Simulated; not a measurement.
A nudged elastic band was laid between two geometries of C$_{2}$H$_{7}$AlBN (12 atoms, charge 0, multiplicity 1).

Level of theory: RKS B3LYP-D4/STO-3G.

```json
{
  "movable images": "5",
  "climbing image": "yes",
  "spring": "5.0 eV/Å²",
  "optimiser": "quadratic models (default)",
  "start path": "through a guess of the saddle point",
  "force threshold": "0.05 eV/Å",
  "iteration limit": "60",
  "end points": "relaxed"
}
```

Image 0:

```xyz
12
Properties=species:S:1:pos:R:3
B -0.842 1.308 0.759
N 0.419 0.778 0.885
C 0.982 -0.099 -0.205
C 0.175 -1.500 -0.218
Al -0.398 -0.242 -1.468
H -1.429 1.875 1.594
H -1.356 1.138 -0.320
H 0.945 0.809 1.792
H 2.081 -0.134 -0.164
H -0.282 -1.781 0.739
H 0.807 -2.322 -0.583
H -1.024 0.116 -2.775
```

Image 6:

```xyz
12
Properties=species:S:1:pos:R:3
B 0.065 1.949 0.879
N 0.312 0.380 0.750
C 0.109 -0.391 -0.298
C 0.133 -1.949 -0.438
Al -0.708 -1.004 -1.838
H -0.727 2.062 1.748
H -0.323 2.320 -0.165
H 0.665 -0.123 1.620
H 1.107 2.403 1.194
H -0.299 -2.518 0.399
H 1.140 -2.340 -0.663
H -1.396 -0.844 -3.153
```

Task: Which bonds break or form, and what moves?

Result: Bonds broken: C3–H9. Bonds formed: B1–H9.

Task: What energy profile does the band end with?

Result: The forces met the threshold. The highest image is number 4 of 0 to 6, 2.81 eV above the first end and 1.46 eV above the last; the last end lies 1.34 eV above the first. Neighbouring images differ by up to 2.1 eV, so the band resolves the path poorly. A vibrational analysis at the climbing image gives one clearly imaginary mode, 525i cm⁻¹: a first-order saddle point. The orbitals stay closed-shell, which can raise the energy where a bond breaks towards radicals; this wasn't checked here. Limits of this set-up: minimal basis.

| image | path coordinate (Å) | energy (eV) | C3–H9 (Å) | B1–H9 (Å) |
| --- | --- | --- | --- | --- |
| 0 | 0.00 | 0.00 | 1.10 | 3.39 |
| 1 | 1.72 | 0.15 | 1.11 | 3.26 |
| 2 | 3.44 | 0.26 | 1.10 | 2.95 |
| 3 | 5.16 | 0.70 | 1.11 | 2.42 |
| 4 | 6.88 | 2.81 | 1.65 | 1.26 |
| 5 | 10.57 | 1.37 | 2.79 | 1.17 |
| 6 | 14.26 | 1.34 | 3.32 | 1.18 |

Task: What is the geometry of the highest image?

Result: 
```xyz
12
Properties=species:S:1:pos:R:3:forces:R:3
B 0.027 1.556 0.749 -0.02 -0.01 0.01
N -1.022 0.313 1.025 0.00 0.02 0.01
C -0.297 -0.104 -0.126 0.00 0.00 -0.01
C 0.531 -1.439 -0.319 0.02 0.02 -0.01
Al -0.515 -0.905 -1.793 0.00 0.00 0.00
H 0.764 1.612 1.656 0.00 0.00 0.00
H -0.522 2.503 0.338 0.01 0.00 -0.01
H -0.599 -0.234 1.845 0.00 -0.01 0.00
H 0.782 1.150 -0.174 0.01 0.00 -0.01
H 0.328 -2.210 0.438 -0.01 -0.01 0.01
H 1.617 -1.287 -0.407 0.00 0.00 0.00
H -1.017 -1.012 -3.197 0.00 0.00 0.00
```

The band took 36 iterations and of the order of 7 core-minutes.

Run time: 7 min on 1 thread of Arm Neoverse V1 (shared host), peak memory 0.1 GiB.
